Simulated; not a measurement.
**Molecular dynamics of CH₅ClF₂Si**

Input file:

```yaml
crystal:
  periodic: [false, false, false]
  atoms:
    - { symbol: Si, position_ang: [-0.881872, 0.320595, -0.346876] }
    - { symbol: C, position_ang: [0.898028, -0.62434, 0.119473] }
    - { symbol: F, position_ang: [-1.054468, -0.784813, -1.539777] }
    - { symbol: F, position_ang: [-0.619313, 1.617518, -1.261543] }
    - { symbol: H, position_ang: [-2.112503, 0.051792, 0.405931] }
    - { symbol: H, position_ang: [0.491489, 0.362386, 0.836165] }
    - { symbol: Cl, position_ang: [-0.271815, 1.672573, 1.574039] }
    - { symbol: H, position_ang: [0.500808, -1.635958, 0.271244] }
    - { symbol: H, position_ang: [1.314473, -0.492551, -0.888224] }
    - { symbol: H, position_ang: [1.735174, -0.487103, 0.829668] }
basis:
  gaussian: { orbitals: def2-SVP }
hamiltonian:
  xc: pbe0
  dispersion: d4
md:
  timestep: 0.5
  n_steps: 200
  ensemble: nve
  temperature: 100.0
  initial_velocities: maxwell_boltzmann
  seed: 11627
```

Launched with:

```bash
$ dft run input.yaml --threads 2 --pin off --max-ram 3072MiB --backend cpu --events-out ev --progress --plain --runs-dir out
```

It starts at the highest image of a converged band. Of that band: Neighbouring images differ by up to 1.3 eV, so the band resolves the path poorly. A vibrational analysis at the climbing image gives one clearly imaginary mode, 669i cm⁻¹: a first-order saddle point.

Output, in part (step lines, the closing report, with atoms numbered from 0):

```
md step     0: t =     0.00 fs  T =   100.0 K  F+E_penalty+E_count = -26929.30392550 eV  E_kin = 0.103408 eV  conserved = -26929.20051750 eV  (25 SCF iters)
md step     1: t =     0.50 fs  T =    98.8 K  F+E_penalty+E_count = -26929.30269560 eV  E_kin = 0.102195 eV  conserved = -26929.20050025 eV  (24 SCF iters)
md step     2: t =     1.00 fs  T =    95.5 K  F+E_penalty+E_count = -26929.29926301 eV  E_kin = 0.098806 eV  conserved = -26929.20045746 eV  (24 SCF iters)
md step     3: t =     1.50 fs  T =    90.8 K  F+E_penalty+E_count = -26929.29428762 eV  E_kin = 0.093885 eV  conserved = -26929.20040279 eV  (23 SCF iters)
md step     4: t =     2.00 fs  T =    85.4 K  F+E_penalty+E_count = -26929.28861477 eV  E_kin = 0.088260 eV  conserved = -26929.20035447 eV  (24 SCF iters)
md step     5: t =     2.50 fs  T =    79.9 K  F+E_penalty+E_count = -26929.28299608 eV  E_kin = 0.082669 eV  conserved = -26929.20032744 eV  (23 SCF iters)
md step     6: t =     3.00 fs  T =    75.0 K  F+E_penalty+E_count = -26929.27786003 eV  E_kin = 0.077533 eV  conserved = -26929.20032666 eV  (24 SCF iters)
md step     7: t =     3.50 fs  T =    70.5 K  F+E_penalty+E_count = -26929.27323316 eV  E_kin = 0.072888 eV  conserved = -26929.20034545 eV  (23 SCF iters)
[... lines left out ...]
Total energy: -26931.10897502 eV, -989.7000002706 hartree
Atom 0 at    -1.425276     0.971313    -0.483156 Å, force     2.147970     0.322600     1.527633 eV/Å
Atom 1 at     2.353374    -1.764526    -0.267136 Å, force    -0.365655     0.280993    -0.008162 eV/Å
Atom 2 at    -0.885880    -0.541760    -0.273719 Å, force    -0.715788    -0.495878    -1.962541 eV/Å
Atom 3 at    -0.604447     1.918413    -1.531645 Å, force    -0.709885    -1.007792     0.361612 eV/Å
Atom 4 at    -2.865292     1.111451    -0.740220 Å, force     0.041821    -0.106454     0.036289 eV/Å
Atom 5 at     1.849571    -1.974670     0.679182 Å, force    -0.218423    -0.084503     0.122665 eV/Å
Atom 6 at    -0.562944     1.359574     1.371183 Å, force    -0.719413     1.255068     0.030646 eV/Å
Atom 7 at     1.958585    -2.416490    -1.050709 Å, force    -0.214564    -0.052918    -0.110741 eV/Å
Atom 8 at     2.159831    -0.703500    -0.526292 Å, force     0.321009    -0.377824     0.038615 eV/Å
Atom 9 at     3.406614    -2.006877    -0.140640 Å, force     0.432928     0.266708    -0.036017 eV/Å
Dipole moment:    -0.485057     0.037199    -0.213937 e Å
```

The steps, from the saved trajectory:

```tsv
time (fs)	T (K)	potential energy less start (eV)	conserved less start (meV/atom)
0.0	100	0.000	0.00
3.0	75	0.026	0.02
6.0	48	0.054	0.02
9.0	51	0.051	0.02
12.0	72	0.029	0.02
15.0	84	0.017	0.01
18.0	79	0.022	0.03
21.0	109	-0.009	0.01
24.0	144	-0.046	0.02
27.0	180	-0.083	0.02
30.0	229	-0.133	0.02
33.0	311	-0.218	0.02
36.0	410	-0.321	0.00
39.0	480	-0.393	0.02
42.0	578	-0.494	0.02
45.0	717	-0.638	0.02
48.0	864	-0.790	0.01
51.0	985	-0.915	0.01
54.0	1107	-1.041	0.02
57.0	1259	-1.198	0.00
60.0	1384	-1.328	0.01
63.0	1514	-1.462	0.02
66.0	1681	-1.635	0.01
69.0	1860	-1.820	0.01
72.0	2007	-1.972	0.00
75.0	2128	-2.097	0.02
78.0	2254	-2.227	-0.01
81.0	2309	-2.284	-0.01
84.0	2283	-2.257	0.00
87.0	2232	-2.204	0.01
90.0	2172	-2.143	0.00
93.0	2086	-2.054	0.00
96.0	1970	-1.933	0.02
99.0	1879	-1.840	0.00
```

All steps were run. The conserved energy stayed within 0.029 meV per atom of its start (net change 0.0026 meV per atom), so the integration is sound. The system heated up, since it started high on the potential surface and ran downhill. A run of 0.1 ps of so small a system gives no equilibrium averages. The orbitals stay closed-shell, which can raise the energy where a bond breaks towards radicals; this wasn't checked here.

The step under study would form Si1–Cl7, C2–H6 and break Si1–C2, H6–Cl7. These pairs go: Si1–Cl7 2.43 → 2.08 Å, C2–H6 1.29 → 1.09 Å, Si1–C2 2.07 → 4.67 Å, H6–Cl7 1.69 → 4.17 Å. In the last frame they stand as after the step (other bonds may differ from the relaxed reactants and products). It ends as CH4 + ClF2HSi. Pairs count as bonded within 1.25 times the sum of covalent radii (0.12 Å more for H–H).

Last frame:

```xyz
10
Properties=species:S:1:pos:R:3
Si -1.425 0.971 -0.483
C 2.353 -1.764 -0.267
F -0.886 -0.542 -0.274
F -0.604 1.918 -1.532
H -2.865 1.111 -0.740
H 1.850 -1.975 0.679
Cl -0.563 1.360 1.371
H 1.959 -2.417 -1.051
H 2.160 -0.704 -0.526
H 3.407 -2.007 -0.141
```

The run took 9.5 min on 2 threads of Intel(R) Xeon(R) Platinum 8259CL CPU @ 2.50GHz (Skylake/Cascade Lake), on a shared host, peak memory 0.26 GiB.
